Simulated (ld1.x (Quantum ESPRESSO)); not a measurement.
**Logarithmic derivatives: cerium (Ce), PAW**

```json
{"Element": "Ce", "Generator": "ld1.x (Quantum ESPRESSO) 7.5", "Type": "PAW", "Functional": "PBEsol", "Relativity": "scalar-relativistic", "Frozen core": "[Kr] 4d10", "Valence charge": "12", "Reference configuration": "4f1 5s2 5p6 5d1 6s1.75 6p0.25", "Partial waves": "5s (bound): rcut 1.95, rcutus 2.10 bohr; 6s (bound): rcut 1.95, rcutus 2.10 bohr; 5p (bound): rcut 2.70, rcutus 3.15 bohr; 6p (bound): rcut 2.70, rcutus 3.15 bohr; 5d (bound): rcut 1.85, rcutus 2.45 bohr; 5d channel at 1.3 Ry: rcut 1.85, rcutus 2.45 bohr; 4f (bound): rcut 1.50, rcutus 1.60 bohr; 4f channel at 1.25 Ry: rcut 1.50, rcutus 1.60 bohr", "Local potential": "all-electron potential smoothed inside 2.45 bohr (lloc = -1)", "Core correction": "a·sin(br)/r model core, default radius (core density twice the valence density)", "Augmentation charge": "PSQ, inside the norm-conserving radii"}
```

The phase is arctan(r·u′/u) with u = r·R(r), unwrapped; energies in Ry, scanned from -5 to 5 Ry. A pole is an energy at which the radial function vanishes at the test radius. The pseudo phase is shifted by a multiple of π to meet the all-electron one at the reference energy, and phase errors are pseudo minus all-electron; the curves can meet again beyond the range given. Levels narrower than the energy grid can be missing from the lists of poles.

Task: For each channel, where are the poles, and over which energies does the pseudopotential scatter like the atom?

Result:

```
channel  radius (bohr)  reference energy (Ry)  poles, all-electron       poles, pseudo  unbroken range about the reference energy with phases within 0.05 rad  phase error 1 Ry above the reference energy (rad)
      s           3.39                  -0.29          -2.98, 1.64   -2.98, 1.59, 4.69                                                              below 2.8                                             -0.002
      p           3.39                  -0.11          -1.64, 2.63  -2.59, -1.64, 2.31                                                            -1.8 to 0.5                                             -0.074
      d           3.39                  -0.24           0.25, 4.42          0.25, 4.37                                                        the whole range                                             +0.000
      f           3.39                  -0.42          -0.39, 2.48         -0.39, 2.48                                                              below 4.2                                             +0.000
```

The ghost test of this file was not conclusive. Its overlap operator is not positive definite in a basis up to 400 Ry (lowest eigenvalue p -0.26), so the file is unfit for use: the generalised eigenproblem breaks down once the basis is large enough, and its test numbers describe a broken file.

Phases in the d channel:

```json
{"E (Ry)": "-5.00", "all-electron": "1.436", "pseudo": "1.436"}
{"E (Ry)": "-4.74", "all-electron": "1.432", "pseudo": "1.432"}
{"E (Ry)": "-4.48", "all-electron": "1.428", "pseudo": "1.428"}
{"E (Ry)": "-4.22", "all-electron": "1.423", "pseudo": "1.423"}
{"E (Ry)": "-3.96", "all-electron": "1.418", "pseudo": "1.418"}
{"E (Ry)": "-3.70", "all-electron": "1.412", "pseudo": "1.412"}
{"E (Ry)": "-3.44", "all-electron": "1.405", "pseudo": "1.405"}
{"E (Ry)": "-3.18", "all-electron": "1.398", "pseudo": "1.398"}
{"E (Ry)": "-2.92", "all-electron": "1.390", "pseudo": "1.390"}
{"E (Ry)": "-2.66", "all-electron": "1.380", "pseudo": "1.380"}
{"E (Ry)": "-2.40", "all-electron": "1.368", "pseudo": "1.368"}
{"E (Ry)": "-2.14", "all-electron": "1.353", "pseudo": "1.353"}
{"E (Ry)": "-1.88", "all-electron": "1.335", "pseudo": "1.335"}
{"E (Ry)": "-1.62", "all-electron": "1.310", "pseudo": "1.310"}
{"E (Ry)": "-1.36", "all-electron": "1.276", "pseudo": "1.276"}
{"E (Ry)": "-1.10", "all-electron": "1.221", "pseudo": "1.221"}
{"E (Ry)": "-0.84", "all-electron": "1.119", "pseudo": "1.119"}
{"E (Ry)": "-0.58", "all-electron": "0.842", "pseudo": "0.842"}
{"E (Ry)": "-0.32", "all-electron": "-0.384", "pseudo": "-0.384"}
{"E (Ry)": "-0.06", "all-electron": "-1.322", "pseudo": "-1.321"}
{"E (Ry)": "0.20", "all-electron": "-1.545", "pseudo": "-1.545"}
{"E (Ry)": "0.46", "all-electron": "-1.649", "pseudo": "-1.649"}
{"E (Ry)": "0.72", "all-electron": "-1.724", "pseudo": "-1.724"}
{"E (Ry)": "0.98", "all-electron": "-1.797", "pseudo": "-1.797"}
{"E (Ry)": "1.24", "all-electron": "-1.889", "pseudo": "-1.889"}
{"E (Ry)": "1.50", "all-electron": "-2.035", "pseudo": "-2.035"}
{"E (Ry)": "1.76", "all-electron": "-2.337", "pseudo": "-2.338"}
{"E (Ry)": "2.02", "all-electron": "-3.069", "pseudo": "-3.072"}
{"E (Ry)": "2.28", "all-electron": "-3.912", "pseudo": "-3.915"}
{"E (Ry)": "2.54", "all-electron": "-4.279", "pseudo": "-4.281"}
{"E (Ry)": "2.80", "all-electron": "-4.441", "pseudo": "-4.443"}
{"E (Ry)": "3.06", "all-electron": "-4.530", "pseudo": "-4.532"}
{"E (Ry)": "3.32", "all-electron": "-4.587", "pseudo": "-4.589"}
{"E (Ry)": "3.58", "all-electron": "-4.628", "pseudo": "-4.630"}
{"E (Ry)": "3.84", "all-electron": "-4.659", "pseudo": "-4.662"}
{"E (Ry)": "4.10", "all-electron": "-4.685", "pseudo": "-4.688"}
{"E (Ry)": "4.36", "all-electron": "-4.707", "pseudo": "-4.711"}
{"E (Ry)": "4.62", "all-electron": "-4.728", "pseudo": "-4.733"}
{"E (Ry)": "4.88", "all-electron": "-4.747", "pseudo": "-4.754"}
```

Run time: the calculation behind this took 1.9 s of wall time on one thread (processor not recorded).
